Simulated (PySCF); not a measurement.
**Mayer bond orders and bond lengths**

Compound: C₂H₇F₃OSi₂.
Numbering: `[F:1][Si:2]([F:3])([F:4])[O:5][CH2:6][CH2:7][SiH3:8]` (hydrogens: H9, H10 on C6; H11, H12 on C7; H13, H14, H15 on Si8)

Cartesian coordinates in Å at the GFN2-xTB level; atoms count from 1:
```xyz
15
C2H7F3OSi2 angstrom
F      3.6664   -0.2530   -1.4067
Si     2.8231   -0.5651   -0.1141
F      3.0095   -2.1002    0.2310
F      3.5026    0.1863    1.1041
O      1.3452   -0.1228   -0.4391
C      0.1185   -0.1314    0.2780
C     -0.9730    0.4447   -0.5968
Si    -2.6646    0.4795    0.2756
H      0.2428    0.4602    1.1897
H     -0.1114   -1.1620    0.5644
H     -1.0304   -0.1473   -1.5107
H     -0.6817    1.4521   -0.8964
H     -3.0465   -0.8857    0.6423
H     -2.5660    1.3020    1.4829
H     -3.6389    1.0507   -0.6534
```

Bond orders from the PBE0/pcSseg-1 density (PySCF). Geometry: GFN2-xTB, one conformer, isolated molecule.

**Question.** Where do the orders between heavy atoms depart from those drawn in the SMILES?

**Answer.** The largest departure is 0.182, at O5–C6 (drawn single, 0.818). Drawn single, order below 0.88: O5–C6 (0.818).

**Question.** Set the Mayer orders of the bonds beside their lengths.

**Answer.** 
```csv
bond,drawn as,length (Å),Mayer order
F1–Si2,single,1.575,0.993
Si2–F3,single,1.584,0.971
Si2–F4,single,1.584,0.971
Si2–O5,single,1.576,1.109
O5–C6,single,1.421,0.818
C6–C7,single,1.513,1.049
C7–Si8,single,1.904,0.905
C6–H9,single,1.094,0.948
C6–H10,single,1.094,0.948
C7–H11,single,1.090,0.942
C7–H12,single,1.091,0.942
Si8–H13,single,1.464,0.944
Si8–H14,single,1.464,0.944
Si8–H15,single,1.462,0.952
```

Bonds between the same two heavy elements. F–Si: lowest Si2–F3 and Si2–F4 (0.971, 1.584 Å), highest F1–Si2 (0.993, 1.575 Å). Bonds named together lie within 0.004.

**Question.** Sum the orders of all bonds at each heavy atom with more than one neighbour and set the sums beside the valence in the SMILES.

**Answer.** Si2 4.044 (drawn 4), O5 1.927 (drawn 2), C6 3.763 (drawn 4), C7 3.838 (drawn 4), Si8 3.745 (drawn 4). Orders between atoms that aren't bonded are not in these sums.

Mayer orders depend on the basis set.

The run behind these numbers computed NMR shieldings as well. Time: 34 s of wall time; peak memory 0.82 GiB. Hardware: one thread, Intel Xeon Platinum 8259CL at 2.50 GHz (x86_64) (shared host).
